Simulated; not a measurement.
The structure below was handed to an optimiser as a first guess. C3H10Si (intended: SMILES CC[SiH2]C), torsions set: C1-C2-Si3-C4 = 180 deg, H5-C1-C2-Si3 = 60 deg, C2-Si3-C4-H12 = 60 deg.

```xyz
14

C      0.8653    -0.4807    -1.8949
C      0.2725    -0.7856    -0.5253
Si    -0.2049     0.7884     0.3745
C     -0.9275     0.3820     2.0480
H      1.7732     0.1467    -1.7732
H      0.1345     0.0756    -2.5191
H      1.1519    -1.4217    -2.4112
H     -0.6345    -1.4142    -0.6469
H      1.0133    -1.3410     0.0875
H      0.9813     1.6407     0.5435
H     -1.2111     1.5080    -0.4197
H     -0.1759    -0.1673     2.6512
H     -1.8293    -0.2502     1.9156
H     -1.2089     1.3192     2.5701
```
Charge 0, spin multiplicity 1.

**Question.** Where does a relaxation with PBE0/def2-TZVP, restricted as run take it?

**Answer.** After 5 energy evaluations the energy has fallen by 1.82 kcal/mol and the intended bonds are there. The end point (Cs): minimum. The set torsions now read -180, 60, 60°.

Final geometry:
```xyz
14

C      0.8819    -0.4935    -1.9208
C      0.2808    -0.7710    -0.5457
Si    -0.2168     0.7790     0.3920
C     -0.9409     0.3827     2.0736
H      1.7832     0.1205    -1.8455
H      0.1780     0.0420    -2.5633
H      1.1572    -1.4178    -2.4357
H     -0.6038    -1.4113    -0.6402
H      0.9913    -1.3311     0.0732
H      0.9792     1.6570     0.5554
H     -1.2139     1.5408    -0.4165
H     -0.2192    -0.1546     2.6938
H     -1.8343    -0.2395     1.9786
H     -1.2226     1.2968     2.6013
```

Bonds are judged by distance (1.2 times the sum of covalent radii, 1.32 for bridging hydrogen, 1.5 where pieces are held stiffly; atoms across a flat four-ring of two O, N, S or halogen bridges, and doubly bridged s-block atoms, are not joined).
